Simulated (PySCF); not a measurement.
# Diatomics of At with the halogens

PBE with double-zeta basis sets in PySCF, for the lowest determinant that a PBE0 search found; no spin–orbit coupling. De refers to high-spin ground-configuration atoms. A positive dipole means M(−)At(+).

```tsv
M	basis	state (unpaired electrons)	Re (Å)	ωe (cm⁻¹)	De (eV)	μ (D)
F	def2-SVP	singlet (closed shell)	2.065	554	3.07	2.58
Cl	def2-SVP	singlet (closed shell)	2.486	335	2.41	1.92
Br	def2-SVP	singlet (closed shell)	2.621	227	2.23	1.43
I	cc-pVDZ-PP	singlet (closed shell)	2.815	177	1.99	0.65
At	def2-SVP	singlet (closed shell)	2.905	149	1.92	n/a
```

**Question.** By what factor does the bond length vary along the series?

**Answer.** At PBE it runs from 2.065 Å (AtF) to 2.905 Å (At2), a factor of 1.41.

The rows differ in basis set, which adds steps of its own.

Down a group the atoms grow and get heavier, so bonds lengthen and wavenumbers fall; this series shows no clear exception.

Spin–orbit coupling is left out, which matters for elements this heavy, above all for dissociation energies.
